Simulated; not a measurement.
AlCl2(OMe) (CH₃AlCl₂O), relaxed as a singlet with RKS r2SCAN-D4/def2-SVP, starting from the GFN2-xTB geometry. Force threshold 0.02 eV/Å.

Start:

```xyz
8

Al   -1.354    0.686   -0.579
Cl   -2.288   -0.225   -2.133
Cl   -2.038    2.395    0.270
O     0.024    0.014    0.019
C     1.184   -0.597    0.509
H     1.251   -0.454    1.589
H     2.060   -0.152    0.034
H     1.161   -1.667    0.290
```

```csv
step,energy (eV),largest force component (eV/Å),SCF passes
1,-34763.9378,1.213,26
2,-34764.0339,0.364,29
3,-34764.0377,0.169,30
4,-34764.0383,0.020,31
5,-34764.0384,0.018,31
6,-34764.0411,0.376,34
7,-34764.0440,0.310,30
8,-34764.0447,0.528,34
9,-34764.0652,0.106,35
10,-34764.0681,0.083,29
11,-34764.0700,0.143,29
12,-34764.0705,0.136,29
13,-34764.0747,0.016,29
14,-34764.0760,0.082,29
15 (rejected),-34764.0755,0.108,29
16,-34764.0766,0.026,30
17,-34764.0770,0.059,29
18,-34764.0773,0.039,29
19,-34764.0774,0.021,29
20,-34764.0775,0.008,31
```

Force components are those of the run's own axes.

End:

| atom | x (Å) | y (Å) | z (Å) |
| --- | --- | --- | --- |
| Al1 | -1.268 | 0.755 | -0.432 |
| Cl2 | -2.091 | -0.614 | -1.781 |
| Cl3 | -2.235 | 2.559 | -0.049 |
| O4 | 0.174 | 0.430 | 0.362 |
| C5 | 1.145 | -0.575 | 0.450 |
| H6 | 1.234 | -0.925 | 1.493 |
| H7 | 2.129 | -0.181 | 0.143 |
| H8 | 0.911 | -1.448 | -0.187 |

By distances, no bond broke or formed. The bond that changes most is Al1–Cl2, from 2.03 to 2.09 Å (atoms count from 1).

The force fell under the threshold at step 5, but the optimiser went on and released 0.039 eV more. No frequencies were taken in this run, so the end may be a saddle point.

It took 38 s on 4 threads of Arm Neoverse V2 on a shared host.
